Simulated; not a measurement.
Task: Charge is removed step by step from the 1s down level of N+, starting from 1s(up 1, down 1) 2s2 2p2. Level of theory: non-relativistic Kohn-Sham, PBE, spin-polarised, spherical densities, point nucleus; open shells are filled with parallel spins first (a radial shooting solver on a logarithmic mesh with Libxc functionals). At the starting occupation the eigenvalue is -400.17 eV. Estimate the energy to remove one whole electron from this level, the eigenvalue at the end, and how far E(n) bends from a straight line.

Result: Delta-SCF 430.21 eV; final eigenvalue -448.23 eV; the deviation from the straight line is -6.921 eV at 0.5 electron removed, the largest on the grid computed. Slater's transition state (half an electron removed) gives 432.05 eV. Integrating minus the eigenvalue over the occupation (Janak's theorem) gives 430.05 eV. The mean slope of the eigenvalue, de/dn, is 48.1 eV per electron.

Timing: 5 timed runs behind this took 0.05 to 0.06 s of wall time each (median 0.06 s), on one thread (processor not recorded).
